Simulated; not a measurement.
Values are calculated unless marked as measured or tabulated.
No+, configuration [Rn] 5f14 7p1 (not the ground configuration).

Code: a radial shooting solver on a logarithmic mesh with Libxc functionals. Model: scalar-relativistic Kohn-Sham, r2SCAN, spin-unpolarised, spherical densities, finite nucleus; meta-GGA in the generalised Kohn-Sham scheme; Fermi nuclear charge, rms radius 5.9 fm (estimated from 0.836 A^(1/3) + 0.57 fm).

Energy parts (eV):
part                       energy
total                  -994458.56
kinetic                1229030.84
electron-nucleus      -2572004.86
Hartree                 364065.28
exchange-correlation    -15549.82

Orbitals (lengths in bohr, moments of r in powers of bohr; <r^-3> diverges for s and p1/2; r(max) is where P^2 peaks):
orbital  occ.  eigenvalue (eV)  <r^-3>    r(max)
1s          2        -150104.2       -  0.006631
2s          2        -29291.80       -   0.04083
2p          6        -23315.67   74760   0.03612
3s          2        -7651.410       -    0.1165
3p          6        -6026.003   18940    0.1220
3d         10        -4833.217    1884    0.1005
4s          2        -2073.744       -    0.2584
4p          6        -1543.962    5260    0.2812
4d         10        -1087.038   487.1    0.2838
4f         14        -631.6527   112.6    0.2425
5s          2        -486.2478       -    0.5250
5p          6        -316.5677    1359    0.5891
5d         10        -158.4319   106.8    0.6544
6s          2         -74.1200       -     1.101
6p          6         -35.4724   196.7     1.352
5f         14         -14.9115   13.24    0.7831
7p          1          -5.9821   13.14     4.298

The highest occupied level is 7p at -5.982 eV. The electron density at the nucleus is 1.636e+07 e/bohr^3 (large components only). Summed over all electrons, <r^2> = 77.65 bohr^2, which gives a Langevin (diamagnetic) susceptibility term of -61.5 x 10^-6 cm^3/mol.

Time and hardware: the run behind this needed 0.14 s of wall time on one thread (processor not recorded).
